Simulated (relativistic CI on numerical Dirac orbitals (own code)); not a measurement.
**Inner-shell lines of Mc⁸⁴⁺**

Method of calculation: Dirac-Coulomb-Breit CI, KLI orbitals optimised for each configuration, a model potential for QED, valence Slater integrals scaled by 0.9 (own radial code, finite nucleus).

CI space (outside the closed core [Ne] 3s2 3d10): 3p⁶4s²4p, 3p⁵4s²4p4d, 3p⁵4s²4p5s, 3p⁵4s²4p5d, 3p⁶4s4p², 3p⁵4s4p²5s. Levels of other configurations are missing.

The table holds the strongest lines. The upper levels have an inner-shell vacancy. Auger decay, open to those above the ionisation limit, is not computed, and radiative decays to configurations outside the model are missing too. Absolute energies can be off by a few tenths of a per cent, and at this charge the scaling can make term splittings too narrow, so close lines can change order. LS names give the leading component, which can be well under half, for lower levels too. Brackets number the levels in order of energy.

```
 E (eV)                   Upper                Lower   A (s⁻¹)  gA (s⁻¹)
 7111.9   3p⁵4s²4p4d ²D5/2 [40]  3p⁶4s²4p ²P°3/2 [3]  3.84e+14  2.30e+15
 7118.6   3p⁵4s²4p4d ²P1/2 [20]  3p⁶4s²4p ²P°1/2 [1]  9.64e+14  1.93e+15
 7119.9   3p⁵4s²4p4d ²P3/2 [42]  3p⁶4s²4p ²P°3/2 [3]  3.16e+14  1.27e+15
 7121.2   3p⁵4s²4p4d ²D3/2 [22]  3p⁶4s²4p ²P°1/2 [1]  9.33e+14  3.73e+15
 7123.9   3p⁵4s²4p4d ²D5/2 [44]  3p⁶4s²4p ²P°3/2 [3]  5.26e+14  3.15e+15
 7124.3   3p⁵4s²4p4d ²P1/2 [45]  3p⁶4s²4p ²P°3/2 [3]  6.02e+14  1.20e+15
 7136.8   3p⁵4s²4p4d ²P3/2 [47]  3p⁶4s²4p ²P°3/2 [3]  6.29e+14  2.52e+15
 7142.4   3p⁵4s²4p4d ²S1/2 [49]  3p⁶4s²4p ²P°3/2 [3]  3.69e+14  7.38e+14
 8777.4  3p⁵4s4p²5s ⁴D°7/2 [93]   3p⁶4s4p² ²D5/2 [5]  8.21e+13  6.57e+14
 8780.2   3p⁵4s²4p5s ²D5/2 [79]  3p⁶4s²4p ²P°3/2 [3]  9.42e+13  5.65e+14
 9660.7   3p⁵4s²4p5d ²D3/2 [69]  3p⁶4s²4p ²P°1/2 [1]  2.29e+14  9.18e+14
 9661.7   3p⁵4s²4p5d ²P1/2 [71]  3p⁶4s²4p ²P°1/2 [1]  5.29e+14  1.06e+15
 9662.0   3p⁵4s²4p5d ²D3/2 [73]  3p⁶4s²4p ²P°1/2 [1]  2.97e+14  1.19e+15
 9671.8  3p⁵4s²4p5d ²D5/2 [135]  3p⁶4s²4p ²P°3/2 [3]  3.96e+14  2.37e+15
 9672.0  3p⁵4s²4p5d ²P3/2 [136]  3p⁶4s²4p ²P°3/2 [3]  4.98e+14  1.99e+15
 9674.1  3p⁵4s²4p5d ²S1/2 [137]  3p⁶4s²4p ²P°3/2 [3]  5.32e+14  1.06e+15
10106.3   3p⁵4s²4p4d ²D3/2 [87]  3p⁶4s²4p ²P°1/2 [1]  2.30e+14  9.18e+14
10124.6  3p⁵4s²4p4d ⁴D3/2 [152]  3p⁶4s²4p ²P°3/2 [3]  1.60e+14  6.41e+14
10126.3  3p⁵4s²4p4d ²D5/2 [154]  3p⁶4s²4p ²P°3/2 [3]  2.41e+14  1.45e+15
12774.1  3p⁵4s²4p5d ²D5/2 [216]  3p⁶4s²4p ²P°3/2 [3]  1.84e+14  1.10e+15
```

Time and hardware: the run behind this took 0.62 s of wall time on one thread (processor not recorded).
